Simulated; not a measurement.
Species: the ytterbium ion Yb3+. Configuration: [Kr] 4d10 4f13 5s2 5p4 5d2 (not the ground configuration). Method: scalar-relativistic Kohn-Sham, RPBE, spin-unpolarised, spherical densities, point nucleus; computed with a radial shooting solver on a logarithmic mesh with Libxc functionals.

Radial electron density D(r) = 4 pi r^2 rho(r):

```
   r/bohr * D(r) (the largest magnitude, 127, reaches the edge; | marks zero)
 0.002279 |        *
 0.002632 |          *
 0.003039 |            *
  0.00351 |               *
 0.004054 |                  *
 0.004681 |                     *
 0.005407 |                         *
 0.006244 |                            *
 0.007269 |                                *
 0.008395 |                                   *
 0.009695 |                                      *
   0.0112 |                                       *
  0.01293 |                                        *
  0.01493 |                                        *
  0.01725 |                                       *
  0.01992 |                                     *
    0.023 |                                    *
  0.02657 |                                   *
  0.03068 |                                     *
  0.03572 |                                        *
  0.04125 |                                             *
  0.04764 |                                                  *
  0.05502 |                                                     *
  0.06354 |                                                      *
  0.07338 |                                                   *
  0.08474 |                                              *
  0.09787 |                                          *
    0.113 |                                         *
   0.1305 |                                           *
    0.152 |                                               *
   0.1755 |                                                 *
   0.2027 |                                            *
   0.2341 |                                   *
   0.2703 |                           *
   0.3122 |                       *
   0.3605 |                        *
   0.4164 |                           *
   0.4809 |                           *
   0.5554 |                        *
   0.6414 |                  *
   0.7467 |            *
   0.8623 |        *
   0.9959 |      *
     1.15 |    *
    1.328 |   *
    1.534 |  *
    1.772 | *
    2.046 |*
    2.363 |*
    2.729 *
    3.177 *
    3.669 *
    4.237 *
    4.893 *
    5.651 *
    6.526 *
```

D(r) has 4 maxima, at r = 0.0135, 0.0606, 0.169, 0.458 bohr, and minima at 0.0257, 0.110, 0.322 bohr, inside which lie 1.91, 11.14, 29.69 electrons.

The run behind this took 0.21 s of wall time on one thread (processor not recorded).
